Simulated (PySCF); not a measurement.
C2H5F3N2OSi2.
Bonds: O1–C2 (double), C2–Si3, Si3–N4, N4–Si5, Si5–N6, C2–C7, C7–F8, C7–F9, C7–F10, Si3–N6. Hydrogens: H11 on Si3; H12 on N4; H13, H14 on Si5; H15 on N6.

The same species was optimised twice, with GFN2-xTB and with PBE0-D3(BJ)/def2-SVP (PySCF), and the same property calculations (PySCF, gas phase) were run on both structures.

| coordinate | GFN2-xTB | PBE0-D3(BJ)/def2-SVP | change |
| --- | --- | --- | --- |
| C2–Si3 (Å) | 1.920 | 1.945 | +0.025 |
| C7–F9 (Å) | 1.332 | 1.319 | -0.013 |
| C7–F8 (Å) | 1.346 | 1.334 | -0.012 |
| Si3–N6 (Å) | 1.727 | 1.736 | +0.009 |
| N4–Si5 (Å) | 1.748 | 1.755 | +0.007 |
| Si3–N4 (Å) | 1.728 | 1.734 | +0.006 |
| O1=C2 (Å) | 1.198 | 1.203 | +0.005 |
| C7–F10 (Å) | 1.346 | 1.341 | -0.005 |
| Si5–N6 (Å) | 1.753 | 1.754 | +0.001 |
| C2–C7 (Å) | 1.540 | 1.542 | +0.002 |
| Si3–C2–C7 (°) | 112.1 | 118.2 | +6.1 |
| O1–C2–Si3 (°) | 127.6 | 122.4 | -5.2 |
| N4–Si5–N6 (°) | 82.8 | 86.5 | +3.7 |
| Si3–N4–Si5 (°) | 96.6 | 92.9 | -3.7 |
| Si3–N6–Si5 (°) | 96.4 | 92.9 | -3.5 |
| N4–Si3–N6 (°) | 84.2 | 87.7 | +3.5 |
| C2–C7–F9 (°) | 115.6 | 113.2 | -2.4 |
| F8–C7–F9 (°) | 107.3 | 109.0 | +1.7 |
| O1–C2–Si3–N4 (°) | 37 | 11 | -26 |
| O1–C2–C7–F8 (°) | -118 | -105 | +13 |

Rotational constants: A = 2416, B = 519.9, C = 505.7 MHz (GFN2-xTB) against A = 2279, B = 537.4, C = 514.5 MHz (PBE0-D3(BJ)/def2-SVP). Point groups within 0.08 Å: C1 and C1.

On the GFN2-xTB structure: HOMO (eV) -7.36 [PBE0/pcSseg-1]; LUMO (eV) -2.41 [PBE0/pcSseg-1]; dipole (D) 2.79 [PBE0/pcSseg-1]; GIAO shielding of O1 (ppm) -480.6 [PBE0/pcSseg-1]; GIAO shielding of C2 (ppm) -37.5 [PBE0/pcSseg-1]; GIAO shielding of Si3 (ppm) 382.1 [PBE0/pcSseg-1]; GIAO shielding of N4/N6 (mean) (ppm) 250.0 [PBE0/pcSseg-1]; GIAO shielding of Si5 (ppm) 358.5 [PBE0/pcSseg-1]; GIAO shielding of C7 (ppm) 62.7 [PBE0/pcSseg-1]; GIAO shielding of F8/F9/F10 (mean) (ppm) 266.6 [PBE0/pcSseg-1].

Problem. What do these properties become on the PBE0-D3(BJ)/def2-SVP structure?

Solution. 
```
                                    property          level  on GFN2-xTB  on PBE0-D3(BJ)/def2-SVP  change
                                   HOMO (eV)  PBE0/pcSseg-1        -7.36                    -7.32   +0.04
                                   LUMO (eV)  PBE0/pcSseg-1        -2.41                    -2.19   +0.22
                                  dipole (D)  PBE0/pcSseg-1         2.79                     2.33   -0.46
energy, GFN2-xTB geometry as zero (kcal/mol)  PBE0/pcSseg-1          0.0                     -4.8    -4.8
                  GIAO shielding of O1 (ppm)  PBE0/pcSseg-1       -480.6                   -478.7    +1.9
                  GIAO shielding of C2 (ppm)  PBE0/pcSseg-1        -37.5                    -42.3    -4.8
                 GIAO shielding of Si3 (ppm)  PBE0/pcSseg-1        382.1                    381.0    -1.1
        GIAO shielding of N4/N6 (mean) (ppm)  PBE0/pcSseg-1        250.0                    248.5    -1.5
                 GIAO shielding of Si5 (ppm)  PBE0/pcSseg-1        358.5                    362.1    +3.6
                  GIAO shielding of C7 (ppm)  PBE0/pcSseg-1         62.7                     64.8    +2.1
    GIAO shielding of F8/F9/F10 (mean) (ppm)  PBE0/pcSseg-1        266.6                    272.5    +5.9
```

The heavy atoms differ by 0.324 Å rms after alignment. Among bonds between heavy atoms C2–Si3 changes most (+0.025 Å). Changes are differences of the printed values. Neither structure is proved a minimum here.

Conformer computed: `[O:1]=[C:2]([SiH:3]1[NH:4][SiH2:5][NH:6]1)[C:7]([F:8])([F:9])[F:10]`: O1–C2–Si3–N4 11°, O1–C2–C7–F8 -105°.

Wall-clock times with 15 atoms in the input: PBE0/pcSseg-1 NMR shielding (2 runs), 40 to 81 s each; PBE0-D3(BJ)/def2-SVP geometry optimisation, 9.2 min. They ran on one thread of Arm Neoverse N1 or Arm Neoverse V2. Each time covers all that its run computed. The hosts were shared, so the times are rough.
